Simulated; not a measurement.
Species: a nucleus of charge 105.2 with 105 electrons. Configuration: [Rn] 5f14 6d3 7s2. Method: Dirac Kohn-Sham, BLYP, spin-unpolarised, spherical densities, point nucleus; open shells fill j = l - 1/2 first; computed with a radial shooting solver on a logarithmic mesh with Libxc functionals.

Normalised radial functions P(r) = r R(r) (large component), r in bohr:

r           6s1/2    6d3/2
0.002306   0.1573   0.0003
0.003176   0.1665   0.0005
0.004339   0.1640   0.0011
0.005975   0.1421   0.0022
0.008162   0.0941   0.0044
0.01124    0.0126   0.0090
0.01536   -0.0921   0.0177
0.02115   -0.1969   0.0341
0.02889   -0.2410   0.0608
0.03979   -0.1575   0.0995
0.05436    0.0637   0.1382
0.07485    0.3002   0.1486
0.1023     0.2786   0.0879
0.1408    -0.1140  -0.0578
0.1924    -0.4556  -0.1923
0.2649    -0.1536  -0.1532
0.362      0.5218   0.0933
0.4985     0.4952   0.3053
0.681     -0.4253   0.1830
0.9378    -1.1308  -0.2214
1.281     -0.9644  -0.5787
1.764     -0.4335  -0.7035
2.41      -0.1099  -0.6090
3.319     -0.0133  -0.4105
4.535     -0.0007  -0.2205
6.245     0.0000  -0.0868
8.532     0.0000  -0.0238

6s1/2: eigenvalue -85.604 eV, 5 radial nodes at r = 0.0117, 0.0503, 0.131, 0.284, 0.599 bohr, <r> = 1.11 bohr, 90 % of the charge inside 1.57 bohr. 6d3/2: eigenvalue -4.688 eV, 3 radial nodes at r = 0.126, 0.327, 0.797 bohr, <r> = 2.38 bohr, 90 % of the charge inside 3.79 bohr.

Cost: the run behind this took 0.32 s of wall time on one thread (processor not recorded).
